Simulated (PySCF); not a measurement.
Compound: pivaloyl fluoride, C₅H₉FO.
Atom-mapped SMILES: `[CH3:1][C:2]([CH3:3])([CH3:4])[C:5](=[O:6])[F:7]` (hydrogens: H8, H9, H10 on C1; H11, H12, H13 on C3; H14, H15, H16 on C4)

Structure used (GFN2-xTB), in Å, numbered top down from 1:
```xyz
16
C5H9FO angstrom
C      0.1340    1.3019   -0.8050
C     -0.0570    0.0395    0.0348
C     -0.4380   -1.1516   -0.8546
C      1.2162   -0.2816    0.8293
C     -1.1766    0.2732    1.0117
O     -1.8579    1.2214    1.1776
F     -1.3864   -0.8275    1.7998
H      0.3892    2.1471   -0.1707
H      0.9333    1.1509   -1.5255
H     -0.7801    1.5445   -1.3410
H      0.3678   -1.3509   -1.5565
H     -1.3432   -0.9358   -1.4180
H     -0.6063   -2.0429   -0.2547
H      1.4771    0.5469    1.4843
H      1.0786   -1.1742    1.4348
H      2.0417   -0.4518    0.1424
```

Method: TDDFT PBE0/def2-SVPD, vertical, gas phase, core orbitals frozen in the response (PySCF 2.14.0, density-fitted response routines).

Frontier orbitals with the atoms that hold most of them (Löwdin shares over 4%, at most four atoms; ? is withheld):

```csv
orbital,ε (eV),atoms
HOMO-3,-10.62,"F7 21%, C1 21%, O6 14%, H9 12%"
HOMO-2,-9.99,"C1 24%, C2 21%, C3 13%, C4 11%"
HOMO-1,-9.97,"C2 21%, C4 20%, C3 17%, C1 10%"
HOMO,-8.82,?
LUMO,-0.46,?
LUMO+1,0.46,"C3 13%, C4 13%, C1 11%, C5 10%"
LUMO+2,1.45,"C5 17%, H9 15%, F7 13%, O6 11%"
```

Q: Which atoms hold the LUMO, and with what shares?

A: C5 (bonded to C, F and O) 39%; O6 (bonded to C) 33%; F7 (bonded to C) 10%; C2 (bonded to 4 C) 5%. By element: carbon 45% or more, oxygen 33%, fluorine 10%.

Q: Give the leading atoms of the HOMO.

A: O6 (bonded to C) 58%; C5 (bonded to C, F and O) 10%; C2 (bonded to 4 C) 10%; F7 (bonded to C) 10%. By element: oxygen 58%, carbon 20% or more, fluorine 10%.

Q: The HOMO–LUMO gap is 8.36 eV. Where does the response calculation put the lowest singlet, and from which orbitals?

A: S1 is at 6.00 eV (f = 0.0030), 2.35 eV below the gap, made of HOMO→LUMO (96%). 

Next come S2 at 8.07 eV (f 0.0027), HOMO-2→LUMO (98%); S3 at 8.19 eV (f 0.017), HOMO→LUMO+1 (68%), HOMO-1→LUMO (28%); S4 at 8.22 eV (f 0.044), HOMO-1→LUMO (69%), HOMO→LUMO+1 (27%); S5 at 8.33 eV (f 0.0044), HOMO-3→LUMO (91%).

Löwdin shares depend on the basis, the more so with diffuse functions.

Cost: the TDDFT PBE0/def2-SVPD run behind this (16 atoms in its input) took 41 s of wall time on one thread (processor not recorded).
